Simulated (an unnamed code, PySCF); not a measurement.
Energy difference R1 + 6 R2 → 9 P1, each structure at its B3LYP-D3(BJ)/def2-SVP stationary point, reached from a drawn start (curvature not checked).
R1, O9W3 (SMILES [O][W]1([O])[O][W]([O])([O])[O][W]([O])([O])[O]1) (charge 0, multiplicity 1):
```xyz
12

W     -1.70612     1.14657    -0.13394
W      0.21028    -1.35827     1.53428
W      1.49560     0.21149    -1.40061
O     -1.94614     2.68024     0.58127
O     -3.13267     0.73330    -0.97977
O     -0.27993    -2.99536     1.50441
O      0.90685    -1.04719     3.06375
O      1.63381    -0.65804    -2.86556
O      2.81925     1.28837    -1.30299
O     -1.24963    -0.17693     1.16978
O      1.42458    -0.95867     0.11111
O     -0.17588     1.13447    -1.28195
```
R2, F6W (SMILES [F][W]([F])([F])([F])([F])[F]) (charge 0, multiplicity 1):
```xyz
7

W      0.000     0.000     0.000
F      1.682    -0.673     0.375
F     -0.450    -0.127     1.790
F     -0.625    -1.718    -0.279
F      0.625     1.718     0.280
F      0.450     0.127    -1.790
F     -1.682     0.673    -0.375
```
P1, F4OW (SMILES [O][W]([F])([F])([F])[F]) (charge 0, multiplicity 1):
```xyz
6

W      0.0145     0.0413     0.0004
O      0.5710     1.6286     0.0156
F      1.2995    -0.9153    -0.9504
F      0.7421    -0.7437     1.5251
F     -1.5923     0.0804     0.9423
F     -1.0349    -0.0913    -1.5331
```

P less R. No zero-point or thermal terms; singlets are restricted closed shells; no spin–orbit coupling. The spin states of the d-block species are the ones drawn and need not be the lowest.

Cores are frozen in the correlated methods.

Programs: the unnamed code with Gaussian orbitals; PySCF for the D3/D4 terms. No computed number here is a measurement. Elements past Kr take the def2 small-core potentials, without spin–orbit coupling.

PBE/def2-TZVPP gives -1.894 eV for the reaction energy.

Q: How do the other levels lie against it? Give each less PBE: PBE-D3(BJ)/def2-TZVPP, r2SCAN/def2-TZVPP, PBE0/def2-TZVPP, wB97M-V/def2-TZVPP, MP2/def2-QZVPP, CCSD(T)/def2-SVP.

A: PBE-D3(BJ)/def2-TZVPP 0.294; r2SCAN/def2-TZVPP 0.523; PBE0/def2-TZVPP -0.295; wB97M-V/def2-TZVPP -0.042; MP2/def2-QZVPP -1.841; CCSD(T)/def2-SVP -1.053 eV. 2 of 6 lie above PBE; the widest gap is to MP2/def2-QZVPP.
